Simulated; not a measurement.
Start from `CO[SiH](Cl)Cl` and change one atom or group to get `CO[Si](S)(Cl)Cl`.

PBE0-D4/def2-TZVP geometries, multiplicity 1. Each molecule was computed in one conformer, which needn't be the lowest.

```
                                          property  `CO[SiH](Cl)Cl`
                LUMO energy (PBE0/def2-TZVPP) / eV             0.60
               HOMO–LUMO gap (PBE/def2-TZVPP) / eV             6.98
size of the dipole moment (ωB97M-V/def2-TZVPP) / D             1.39
               HOMO energy (B3LYP/def2-TZVPP) / eV            -8.62
             HOMO–LUMO gap (B3LYP/def2-TZVPP) / eV             8.99
                 HOMO energy (PBE/def2-TZVPP) / eV            -7.34
```

(1) Give the same properties after the change, and the shifts. (An estimate is asked.)

Answers

(1) The calculation gave: 
```tsv
property	`CO[Si](S)(Cl)Cl`	shift
LUMO energy (PBE0/def2-TZVPP) / eV	-0.20	-0.80
HOMO–LUMO gap (PBE/def2-TZVPP) / eV	5.52	-1.46
size of the dipole moment (ωB97M-V/def2-TZVPP) / D	1.72	0.33
HOMO energy (B3LYP/def2-TZVPP) / eV	-7.68	0.94
HOMO–LUMO gap (B3LYP/def2-TZVPP) / eV	7.26	-1.73
HOMO energy (PBE/def2-TZVPP) / eV	-6.68	0.66
```

With PBE0 the HOMO rises by 0.93 eV and the LUMO falls by 0.80 eV, so the gap narrows by about 1.73 eV. PBE moves the HOMO by 0.66 eV and ωB97M-V by 1.07 eV. Dipoles are sizes alone; their direction can turn.

B3LYP here is the variant with VWN-RPA as its local correlation; programs differ in this.

Positive LUMOs are unbound, so they and the gaps depend on the basis.

Wall times of runs on species here (9 to 10 atoms): PBE0-D4/def2-TZVPP single point (2 runs), 2.2 to 3.3 s each on 2 to 4 threads, plus one NVIDIA H100 GPU for one of the runs; PBE0-D4/def2-TZVP vibrational analysis, 2.3 min on 4 threads. They ran on AMD EPYC 7R13 or Arm Neoverse V1. The hosts and some GPUs were shared, and the program was a development build.
